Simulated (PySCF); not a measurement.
Constitutional and geometric isomers with formula C2H4N2. All species are isolated molecules in the gas phase. One relaxed conformer stands for each flexible species; it need not be the lowest. Strings in code marks are SMILES.

The vertical ionisation energy (Delta-SCF) from two functionals at the same geometries (r2SCAN-D4/def2-TZVP), both in PySCF: PBE-D3(BJ)/def2-TZVP and r2SCAN-D4/def2-TZVP. Delta-SCF ions had no search for a lower state. 

```csv
species,r2SCAN-D4/def2-TZVP (eV)
`CNC#N`,9.76
`[H]/N=C\C=N/[H]` (N–C–C–N torsion 180°),9.85
`CN=C=N`,9.86
`N=C=CN`,8.00
`[H]/N=C\N=C` (C–N–C–N torsion 67°),9.60
`C(#CN)N`,8.17
```

Task: What does PBE-D3(BJ)/def2-TZVP give for each?

Result: 
- `CNC#N`: 9.73
- `[H]/N=C\C=N/[H]` (N–C–C–N torsion 180°): 9.68
- `CN=C=N`: 9.85
- `N=C=CN`: 7.96
- `[H]/N=C\N=C` (C–N–C–N torsion 67°): 9.54
- `C(#CN)N`: 8.13
Over these rows, drawn at random from the members with no instability flagged (it was tested for open shells, ions and some series alone), PBE minus r2SCAN-D4: mean -0.06 eV, from -0.17 eV to -0.01 eV.
